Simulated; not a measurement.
Consider the redistribution: `CC[SiH2][SnH3]` + `C=C[SiH2]N` → `C=C[SiH2][SnH3]` + `CC[SiH2]N`.

Program: an electronic-structure code. Geometries: PBE0-D4/def2-TZVP. ΔE: electronic, gas phase. CBS: MP2 limit from def2 TZ/QZ plus the TZ coupled-cluster correction, frozen cores. Elements past krypton have def2 core potentials. For Sn outer-core shells are correlated without core-valence functions, which leaves a few kJ/mol of doubt a bond. One conformer a species, not always the lowest.

| species | CCSD(T)/CBS(def2) energy (Eh) |
| --- | --- |
| `CC[SiH2][SnH3]` | -585.21717 |
| `C=C[SiH2]N` | -424.10479 |
| `C=C[SiH2][SnH3]` | -583.98195 |
| `CC[SiH2]N` | -425.33899 |

Task: Work out ΔE.

Result: ΔE = (-583.98195) + (-425.33899) − (-585.21717) − (-424.10479) = 0.00102 Eh = +0.03 eV.

Largest T1 diagnostic among the species: 0.013.

Wall-clock times of runs on species here: PBE0-D4/def2-TZVP vibrational analysis (2 runs), 2.2 to 5.3 min each. They ran on 2 to 4 threads of Arm Neoverse V1 (where recorded). Some shared hosts; development build.
